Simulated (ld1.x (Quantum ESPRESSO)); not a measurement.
plutonium (Pu): TM pseudisation with PBE, scalar-relativistic reference atom.

The input file (ld1.x (Quantum ESPRESSO) 7.5):

```
&input
   title='Pu', zed=94., rel=1, dft='PBE', iswitch=3,
   config='[Rn] 5f6 6d0 7s2 7p0',
   nld=4, rlderiv=3.40, eminld=-6.0, emaxld=5.0, deld=0.02
 /
 &inputp
   pseudotype=2, tm=.true., lloc=1,
   nlcc=.false.,
   file_pseudopw='Pu.UPF', file_wfcaegen='ae.wfc', file_wfcncgen='nc.wfc', file_beta='beta', file_chi='chi'
 /
4
6S  1  0   2.00   0.00  2.45  2.45  0.0
6D  3  2   0.00   0.00  3.15  3.15  0.0
5F  4  3   6.00   0.00  1.55  1.55  0.0
6P  2  1   6.00   0.00  2.10  2.10  0.0
 &test
   configts(1)='5f6 6s2 6p6 6d0 7s2 7p0'
 /
```

Command:

```bash
ld1.x < Pu.in > Pu.out
```

Output (shortened: banner, matrices, multipoles, cross overlaps and the repeated all-electron block are left out):

```
Program LD1 v.7.5
     --------------------------- All-electron run ----------------------------

     Pu
     scalar relativistic calculation

     atomic number is 94.00
     dft =PBE   lsd =0 sic =0 latt =0  beta=0.20 tr2=1.0E-14
     Exchange-correlation= PBE
                           (   1   4   3   4   0   0   0)
     mesh =1293 r(mesh) = 100.15362 a.u. xmin = -7.00 dx = 0.01250
     1 Ry =  13.60569312 eV, c = 137.03599908

     n l     nl                  e(Ry)          e(Ha)          e(eV)
     1 0     1S 1( 2.00)     -8996.9984     -4498.4992   -122410.3989
     2 0     2S 1( 2.00)     -1695.9964      -847.9982    -23075.2065
     2 1     2P 1( 6.00)     -1396.7793      -698.3897    -19004.1511
     3 0     3S 1( 2.00)      -431.0863      -215.5431     -5865.2277
     3 1     3P 1( 6.00)      -348.5246      -174.2623     -4741.9192
     4 0     4S 1( 2.00)      -111.1448       -55.5724     -1512.2015
     4 1     4P 1( 6.00)       -84.2205       -42.1102     -1145.8777
     3 2     3D 1(10.00)      -279.6137      -139.8068     -3804.3378
     5 0     5S 1( 2.00)       -24.7951       -12.3975      -337.3545
     5 1     5P 1( 6.00)       -16.3902        -8.1951      -222.9998
     4 2     4D 1(10.00)       -58.0510       -29.0255      -789.8245
     6 0     6S 1( 2.00)        -3.6025        -1.8012       -49.0144
     5 2     5D 1(10.00)        -7.7888        -3.8944      -105.9727
     4 3     4F 1(14.00)       -30.6103       -15.3051      -416.4737
     6 1     6P 1( 6.00)        -1.6450        -0.8225       -22.3807
     5 3     5F 1( 6.00)        -0.1449        -0.0725        -1.9720
     6 2     6D 1( 0.00)        -0.0967        -0.0484        -1.3159
     7 0     7S 1( 2.00)        -0.2831        -0.1416        -3.8518
     7 1     7P 1( 0.00)        -0.0707        -0.0354        -0.9623

     final scf error:  8.1E-15 reached in  44 iterations

     Etot =  -59142.105551 Ry,  -29571.052776 Ha, -804669.338780 eV

     Ekin =   70328.568808 Ry,   35164.284404 Ha,  956868.924982 eV
     Encl = -150437.547278 Ry,  -75218.773639 Ha,-2046807.102445 eV
     Eh   =   21948.611800 Ry,   10974.305900 Ha,  298626.076629 eV
     Exc  =    -981.738881 Ry,    -490.869441 Ha,  -13357.237946 eV

     normalization and overlap integrals

     s(1S/1S) =  1.000000  <r> =   0.0132  <r2> =    0.0002  r(max) =   0.0078
     s(2S/2S) =  1.000000  <r> =   0.0554  <r2> =    0.0037  r(max) =   0.0465
     s(2P/2P) =  1.000000  <r> =   0.0520  <r2> =    0.0033  r(max) =   0.0400
     s(3S/3S) =  1.000000  <r> =   0.1430  <r2> =    0.0235  r(max) =   0.1329
     s(3P/3P) =  1.000000  <r> =   0.1479  <r2> =    0.0254  r(max) =   0.1362
     s(4S/4S) =  1.000000  <r> =   0.3091  <r2> =    0.1078  r(max) =   0.2957
     s(4P/4P) =  1.000000  <r> =   0.3340  <r2> =    0.1266  r(max) =   0.3148
     s(3D/3D) =  1.000000  <r> =   0.1347  <r2> =    0.0212  r(max) =   0.1115
     s(5S/5S) =  1.000000  <r> =   0.6390  <r2> =    0.4562  r(max) =   0.6106
     s(5P/5P) =  1.000000  <r> =   0.7210  <r2> =    0.5832  r(max) =   0.6748
     s(4D/4D) =  1.000000  <r> =   0.3462  <r2> =    0.1378  r(max) =   0.3188
     s(6S/6S) =  1.000000  <r> =   1.4161  <r2> =    2.2420  r(max) =   1.2927
     s(5D/5D) =  1.000000  <r> =   0.8433  <r2> =    0.8077  r(max) =   0.7647
     s(4F/4F) =  1.000000  <r> =   0.3404  <r2> =    0.1354  r(max) =   0.2744
     s(6P/6P) =  1.000000  <r> =   1.7778  <r2> =    3.5692  r(max) =   1.5593
     s(5F/5F) =  1.000000  <r> =   1.4415  <r2> =    2.7274  r(max) =   0.9942
     s(6D/6D) =  1.000000  <r> =   3.6985  <r2> =   17.0646  r(max) =   2.4762
     s(7S/7S) =  1.000000  <r> =   4.1282  <r2> =   19.3627  r(max) =   3.4702
     s(7P/7P) =  1.000000  <r> =   6.4199  <r2> =   47.5870  r(max) =   5.1769

     ------------------------ End of All-electron run ------------------------

     --------------------- Generating NC pseudopotential ---------------------

      Generating local pot.: lloc=1, matching radius rcloc =   2.1000

      Wfc   6S  rcut= 2.476  Using Troullier-Martins method

      Wfc   6D  rcut= 3.179  Using Troullier-Martins method

      Wfc   5F  rcut= 1.540  Using Troullier-Martins method

     ------------------- End of pseudopotential generation -------------------

     Computing logarithmic derivative in   3.40578

       Warning: n=1, l=0 expected 0 nodes, found 1
       Setting wfc to zero for this iteration
       (This warning will only be printed once per wavefunction)

       Warning: n=3, l=1 expected 1 nodes, found 0
       Setting wfc to zero for this iteration
       (This warning will only be printed once per wavefunction)

     Computing logarithmic derivative in   3.40578
     Computing the partial wave expansion
     R is outside the sphere for l=    0 j= 0.00
       no projector for channel:   1
     R is outside the sphere for l=    2 j= 0.00
     R is outside the sphere for l=    3 j= 0.00

     ---------------------- Testing the pseudopotential ----------------------

     Pu
     scalar relativistic calculation

     atomic number is 94.00   valence charge is 16.00
     dft =PBE   lsd =0 sic =0 latt =0  beta=0.20 tr2=1.0E-14
     mesh =1293 r(mesh) = 100.15362 xmin = -7.00 dx = 0.01250

     n l     nl             e AE (Ry)        e PS (Ry)    De AE-PS (Ry)
     4 3     5F   1( 6.00)       -0.14494       -0.14492       -0.00001
     1 0     6S   1( 2.00)       -3.60249       -3.60249       -0.00000
     2 1     6P   1( 6.00)       -1.64495       -1.64496        0.00001
     3 2     6D   1( 0.00)       -0.09671       -0.09671       -0.00000
     2 0     7S   1( 2.00)       -0.28310       -0.33162        0.04852  !
     3 1     7P   1( 0.00)       -0.07073       -0.07073        0.00000

     eps = 9.3E-15  iter = 17

     Etot =  -59142.105551 Ry,  -29571.052776 Ha, -804669.338780 eV
     Etotps =  -144.375057 Ry,     -72.187528 Ha,   -1964.322716 eV

     Ekin =      86.311006 Ry,      43.155503 Ha,    1174.321056 eV
     Encl =    -291.128019 Ry,    -145.564009 Ha,   -3960.998485 eV
     Ehrt =     130.636836 Ry,      65.318418 Ha,    1777.404697 eV
     Ecxc =     -16.157206 Ry,      -8.078603 Ha,    -219.829980 eV
     Epseu=     -54.037674 Ry,     -27.018837 Ha,    -735.220003 eV

     ---------------------- End of pseudopotential test ----------------------
```

Generation and configuration tests took about 3.2 s on one core of a shared server CPU.
